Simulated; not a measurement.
Species: HCl₂ (charge -1, singlet). It need not be the lowest isomer of its formula. SMILES: Cl.[Cl-]

Atoms: Cl1, H2, Cl3. Bonds: Cl1-H2, H2-Cl3.

Optimised bond lengths (Å) and angles (degrees) at several levels: SVWN5/def2-TZVP with the program; PBE/def2-TZVP with the program; r2SCAN/def2-TZVP with the program.

```csv
coordinate,SVWN5/def2-TZVP,PBE/def2-TZVP,r2SCAN/def2-TZVP
Cl1-H2,1.565,1.577,1.568
H2-Cl3,1.565,1.577,1.568
Cl1-H2-Cl3,180.0,180.0,180.0
```
